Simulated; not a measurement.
Isolated molecules relaxed with PBE0-D4/def2-TZVP; ΔE leaves out vibrations. CBS: MP2 limit from def2 TZ/QZ plus the TZ coupled-cluster correction, frozen cores. DFT in def2-TZVPP. For Ge outer-core shells are correlated without core-valence functions, which leaves a few kJ/mol of doubt a bond. Scalar relativity is left out up to krypton. Each species was taken in one conformer, which may not be the lowest.

Reaction (formal exchange of groups at a Ge–S bond): `[OH][GeH]([SiH3])[SH]` + `CCN` → `[OH][GeH2][SiH3]` + `NCCS`

| species | PBE0 energy (Eh) |
| --- | --- |
| `[OH][GeH]([SiH3])[SH]` | -2843.02259 |
| `CCN` | -135.06210 |
| `[OH][GeH2][SiH3]` | -2444.91349 |
| `NCCS` | -533.12940 |

Task: Work out ΔE.

Result: ΔE = (-2444.91349) + (-533.12940) − (-2843.02259) − (-135.06210) = 0.04180 Eh = +109.7 kJ/mol. CCSD(T)/CBS gives +109.5 kJ/mol.

Largest T1 diagnostic among the species: 0.012.

Wall times of runs on species here: CCSD(T)/def2-TZVPP single point (4 runs), 19 s to 4.6 min each. They ran on 2 to 4 threads of AMD EPYC 7B13 or Arm Neoverse V1 (where recorded). Some shared hosts; development build.
